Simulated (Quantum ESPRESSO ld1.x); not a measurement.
Input (ld1.x (Quantum ESPRESSO 7.5)):

```
 &input
    zed=84.0,
    iswitch=1,
    rel=2,
    dft='BLYP',
    config='[Kr] 4d5',
    rel_dist='average',
    verbosity='high',
    lsmall=.true.,
    prefix='ld1',
    max_out_wfc=37,
    file_charge='ld1.rho',
 /
```

It prints, in part:

```
     Program LD1 v.7.5 starts

     --------------------------- All-electron run ----------------------------

     dirac relativistic calculation

     atomic number is 84.00
     dft =BLYP   lsd =0 sic =0 latt =0  beta=0.20 tr2=1.0E-14
     Exchange-correlation= BLYP
                           (   1   3   1   3   0   0   0)
     mesh =2131 r(mesh) = 100.40211 a.u. xmin = -8.00 dx = 0.00800
     1 Ry =  13.60569312 eV, c = 137.03599908

     n l j   nl                  e(Ry)          e(Ha)          e(eV)
     Spin orbit split results
     1 0 0.5 1S 1( 2.00)   -6991.766753501   -3495.883376751 -95127.8328357
     2 0 0.5 2S 1( 2.00)   -1381.681378142    -690.840689071 -18798.7328248
     2 1 0.5 2P 1( 2.00)   -1333.724419450    -666.862209725 -18146.2451617
     2 1 1.5 2P 1( 4.00)   -1153.044696151    -576.522348076 -15687.9722929
     3 0 0.5 3S 1( 2.00)    -443.483676406    -221.741838203  -6033.9028062
     3 1 0.5 3P 1( 2.00)    -422.235575806    -211.117787903  -5744.8076700
     3 1 1.5 3P 1( 4.00)    -380.733143488    -190.366571744  -5180.1383121
     4 0 0.5 4S 1( 2.00)    -197.680550603     -98.840275301  -2689.5809079
     4 1 0.5 4P 1( 2.00)    -188.357328410     -94.178664205  -2562.7320078
     4 1 1.5 4P 1( 4.00)    -175.374188589     -87.687094294  -2386.0873916
     3 2 1.5 3D 1( 4.00)    -346.696023236    -173.348011618  -4717.0396991
     3 2 2.5 3D 1( 6.00)    -337.892712248    -168.946356124  -4597.2645513
     4 2 1.5 4D 1( 2.00)    -160.688384811     -80.344192406  -2186.2768522
     4 2 2.5 4D 1( 3.00)    -157.976001305     -78.988000652  -2149.3729946
     Averaged results
     1 0     1S 1( 2.00)   -6991.766753501   -3495.883376751 -95127.8328357
     2 0     2S 1( 2.00)   -1381.681378142    -690.840689071 -18798.7328248
     2 1     2P 1( 6.00)   -1213.271270584    -606.635635292 -16507.3965825
     3 0     3S 1( 2.00)    -443.483676406    -221.741838203  -6033.9028062
     3 1     3P 1( 6.00)    -394.567287594    -197.283643797  -5368.3614314
     4 0     4S 1( 2.00)    -197.680550603     -98.840275301  -2689.5809079
     4 1     4P 1( 6.00)    -179.701901863     -89.850950931  -2444.9689304
     3 2     3D 1(10.00)    -341.414036643    -170.707018322  -4645.1746105
     4 2     4D 1( 5.00)    -159.060954707     -79.530477354  -2164.1345376

     final scf error:  5.3E-15 reached in  34 iterations

     Etot =  -42097.010657 Ry,  -21048.505329 Ha, -572759.008401 eV

     Ekin =   49904.570082 Ry,   24952.285041 Ha,  678986.265970 eV
     Encl = -100678.843747 Ry,  -50339.421873 Ha,-1369805.451994 eV
     Eh   =    9330.957926 Ry,    4665.478963 Ha,  126954.150086 eV
     Exc  =    -653.694919 Ry,    -326.847459 Ha,   -8893.972464 eV
```

Run on one thread of a shared host, so times are rough (Intel(R) Xeon(R) Processor @ 2.60GHz): 0.62 s of CPU time, 1 s wall, 34 iterations on 2131 mesh points.
